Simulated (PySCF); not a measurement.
Isomers of C5H10O2.

All values: CAM-B3LYP/def2-SVPD (PySCF) at PBE0-D3(BJ)/def2-SVP geometries, gas phase, one conformer each. Core orbitals are frozen in the response; Δα² is half the sum of the squared differences of the principal polarisabilities.

Question: Rank by polarisability anisotropy Δα, highest first.
A. `[OH:1][CH2:2][C@@H:3]1[CH2:4][CH2:5][CH2:6][O:7]1` with H–O1–C2–C3 -47°, O1–C2–C3–C4 172°, C2–C3–C4–C5 -139°, C3–C4–C5–C6 34°, C4–C5–C6–O7 -37°, C5–C6–O7–C3 26° (tetrahydrofurfuryl alcohol)
B. `[CH3:1][CH2:2][CH2:3][C:4](=[O:5])[O:6][CH3:7]` with C1–C2–C3–C4 -69°, C2–C3–C4–O5 -20°, C3–C4–O6–C7 178° (methyl butanoate)
C. `[CH3:1][CH2:2][CH2:3][O:4][C:5]([CH3:6])=[O:7]` with C1–C2–C3–O4 176°, C2–C3–O4–C5 84°, C3–O4–C5–C6 179° (propyl acetate)
D. `[CH3:1][CH2:2][CH2:3][CH2:4][O:5][CH:6]=[O:7]` with C1–C2–C3–C4 180°, C2–C3–C4–O5 180°, C3–C4–O5–C6 -179°, C4–O5–C6–O7 0° (butyl formate)
E. `[CH3:1][C:2](=[O:3])[O:4][CH:5]([CH3:6])[CH3:7]` with C1–C2–O4–C5 180°, C2–O4–C5–C6 154° (isopropyl acetate)
F. `[CH3:1][C:2]([CH3:3])([CH3:4])[C:5](=[O:6])[OH:7]` with C2–C5–O7–H 180°

Answer: D (3.94 Å³), C (3.25 Å³), B (2.74 Å³), E (2.51 Å³), A (1.86 Å³), F (1.27 Å³).

Question: Rank by HOMO energy, lowest first.
A. `[CH3:1][O:2][C:3](=[O:4])[CH:5]([CH3:6])[CH3:7]` with C1–O2–C3–O4 -1°, O2–C3–C5–C6 171°
B. `[CH3:1][CH2:2][CH2:3][CH2:4][C:5](=[O:6])[OH:7]` with C1–C2–C3–C4 180°, C2–C3–C4–C5 -178°, C3–C4–C5–O6 5°, C4–C5–O7–H -179°
C. `[CH3:1][CH2:2][CH2:3][CH2:4][O:5][CH:6]=[O:7]` with C1–C2–C3–C4 180°, C2–C3–C4–O5 180°, C3–C4–O5–C6 -179°, C4–O5–C6–O7 0°
D. `[OH:1][CH2:2][C@@H:3]1[CH2:4][CH2:5][CH2:6][O:7]1` with H–O1–C2–C3 -47°, O1–C2–C3–C4 172°, C2–C3–C4–C5 -139°, C3–C4–C5–C6 34°, C4–C5–C6–O7 -37°, C5–C6–O7–C3 26° (tetrahydrofurfuryl alcohol)

Answer: C (-9.84 eV), B (-9.71 eV), A (-9.45 eV), D (-8.78 eV).

Question: Rank by dipole moment, lowest first.
A. `[CH3:1][CH2:2][CH2:3][CH2:4][O:5][CH:6]=[O:7]` with C1–C2–C3–C4 180°, C2–C3–C4–O5 180°, C3–C4–O5–C6 -179°, C4–O5–C6–O7 0°
B. `[CH3:1][CH:2]([CH3:3])[CH2:4][O:5][CH:6]=[O:7]` with C1–C2–C4–O5 -58°, C2–C4–O5–C6 -85°, C4–O5–C6–O7 0° (isobutyl formate)
C. `[CH3:1][CH2:2][CH2:3][CH2:4][C:5](=[O:6])[OH:7]` with C1–C2–C3–C4 180°, C2–C3–C4–C5 -178°, C3–C4–C5–O6 5°, C4–C5–O7–H -179°
D. `[OH:1][CH2:2][C@@H:3]1[CH2:4][CH2:5][CH2:6][O:7]1` with H–O1–C2–C3 -47°, O1–C2–C3–C4 172°, C2–C3–C4–C5 -139°, C3–C4–C5–C6 34°, C4–C5–C6–O7 -37°, C5–C6–O7–C3 26° (tetrahydrofurfuryl alcohol)
E. `[CH3:1][CH:2]([CH3:3])[CH2:4][C:5](=[O:6])[OH:7]` with C1–C2–C4–C5 68°, C2–C4–C5–O6 15°, C4–C5–O7–H -178° (3-methylbutanoic acid)

Answer: E (1.50 D), C (1.68 D), B (1.94 D), A (2.36 D), D (3.30 D).

All values together:

```tsv
SMILES	μ (D)	HOMO (eV)	LUMO (eV)	α (Å³)	Δα (Å³)	ΔSCF removal energy (eV)
CC(C)COC=O	1.94	-9.85	1.11	10.18	2.23	10.80
CCCC(=O)OC	1.71	-9.55	1.18	10.17	2.74	10.41
OC[C@@H]1CCCO1	3.30	-8.78	1.20	9.89	1.86	9.58
CC(C)CC(=O)O	1.50	-9.70	1.02	10.18	2.34	10.64
CCCOC(C)=O	1.87	-9.52	1.31	10.24	3.25	10.41
CCCCOC=O	2.36	-9.84	1.17	10.37	3.94	10.90
CC(=O)OC(C)C	2.02	-9.45	1.21	10.22	2.51	10.33
COC(=O)C(C)C	1.90	-9.45	1.11	10.16	2.66	10.29
CC(C)(C)C(=O)O	1.80	-9.51	0.96	10.10	1.27	10.39
CCCCC(=O)O	1.68	-9.71	1.06	10.26	3.42	10.69
```

Conformers: `[CH3:1][CH:2]([CH3:3])[CH2:4][O:5][CH:6]=[O:7]` with C1–C2–C4–O5 -58°, C2–C4–O5–C6 -85°, C4–O5–C6–O7 0°; `[CH3:1][CH2:2][CH2:3][C:4](=[O:5])[O:6][CH3:7]` with C1–C2–C3–C4 -69°, C2–C3–C4–O5 -20°, C3–C4–O6–C7 178°; `[OH:1][CH2:2][C@@H:3]1[CH2:4][CH2:5][CH2:6][O:7]1` with H–O1–C2–C3 -47°, O1–C2–C3–C4 172°, C2–C3–C4–C5 -139°, C3–C4–C5–C6 34°, C4–C5–C6–O7 -37°, C5–C6–O7–C3 26°; `[CH3:1][CH:2]([CH3:3])[CH2:4][C:5](=[O:6])[OH:7]` with C1–C2–C4–C5 68°, C2–C4–C5–O6 15°, C4–C5–O7–H -178°; `[CH3:1][CH2:2][CH2:3][O:4][C:5]([CH3:6])=[O:7]` with C1–C2–C3–O4 176°, C2–C3–O4–C5 84°, C3–O4–C5–C6 179°; `[CH3:1][CH2:2][CH2:3][CH2:4][O:5][CH:6]=[O:7]` with C1–C2–C3–C4 180°, C2–C3–C4–O5 180°, C3–C4–O5–C6 -179°, C4–O5–C6–O7 0°; `[CH3:1][C:2](=[O:3])[O:4][CH:5]([CH3:6])[CH3:7]` with C1–C2–O4–C5 180°, C2–O4–C5–C6 154°; `[CH3:1][O:2][C:3](=[O:4])[CH:5]([CH3:6])[CH3:7]` with C1–O2–C3–O4 -1°, O2–C3–C5–C6 171°; `[CH3:1][C:2]([CH3:3])([CH3:4])[C:5](=[O:6])[OH:7]` with C2–C5–O7–H 180°; `[CH3:1][CH2:2][CH2:3][CH2:4][C:5](=[O:6])[OH:7]` with C1–C2–C3–C4 180°, C2–C3–C4–C5 -178°, C3–C4–C5–O6 5°, C4–C5–O7–H -179°.

Q: By how much does the ΔSCF value exceed −ε(HOMO) over the species that have both?

A: By 0.80 to 1.06 eV, 0.91 eV on average, over 10 species.

Timing: 10 timed runs behind this (TDDFT CAM-B3LYP/def2-SVPD; inputs of 17 atoms) needed 76 s to 9.1 min of wall time each (median 4 min), on one thread (processor not recorded).
